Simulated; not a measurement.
`BN(C)CC` → `BN(C)C` + `[CH2]` (triplet)  (formal loss of a carbene)

Program: an electronic-structure code. Geometries: PBE0-D4/def2-TZVP. ΔE: electronic, gas phase. CCSD(T)/CBS is the MP2 limit (def2-TZVPP, def2-QZVPP) plus CCSD(T) − MP2 in def2-TZVPP, frozen cores. This one scheme is used for every species. Triplets are unrestricted, without spin–orbit coupling. One conformer a species, not always the lowest.

```csv
level,ΔE (kJ/mol)
CCSD/def2-SVP,410.9
MP2/CBS(def2),449.6
```

Q: What does CCSD(T)/CBS give? (An estimate is asked.)

A: The calculation gave: +436.8 kJ/mol. The listed levels differ from it by -25.9, 12.8 kJ/mol.

Largest T1 diagnostic among the species: 0.012.

Leaving LDA and LC-ωPBE aside and taking each functional with its dispersion term where it has one, the values, not all of them listed here, spread over 36.6 kJ/mol, from r2SCAN0-D4 to ωB97X-V. LDA lies +78.7 kJ/mol from PBE without D4. The D4 term adds +11.4 kJ/mol with B3LYP and +6.2 kJ/mol with PBE0; it sums over pairs of atoms, weighted by their polarisabilities, and B3LYP, whose exchange is more repulsive, gets the larger term. From PBE to PBE0 (25 % exact exchange), in def2-TZVPP and without D4, ΔE moves by −7.0 kJ/mol.

B3LYP here is the variant with VWN-RPA as its local correlation; programs differ in this.

CCSD(T)/CBS has its own doubt, a few kJ/mol and more with outer-core shells, so smaller differences from it don't rank the levels.

Wall-clock times of runs on species here (3 to 15 atoms): LC-wPBE/def2-TZVPP single point (2 runs), 0.55 to 9.5 s each; CCSD(T)/def2-SVP single point (3 runs), 0.46 to 16 s each; PBE0-D4/def2-TZVP relaxation (3 runs), 2.4 to 60 s each; PBE0-D4/def2-TZVP vibrational analysis (3 runs), 1.9 s to 17 min each. They ran on 2 to 4 threads of AMD EPYC 7R13 or Intel Xeon at 2.5 GHz (where recorded). Some hosts were shared, so the times are rough. The program was a development build.
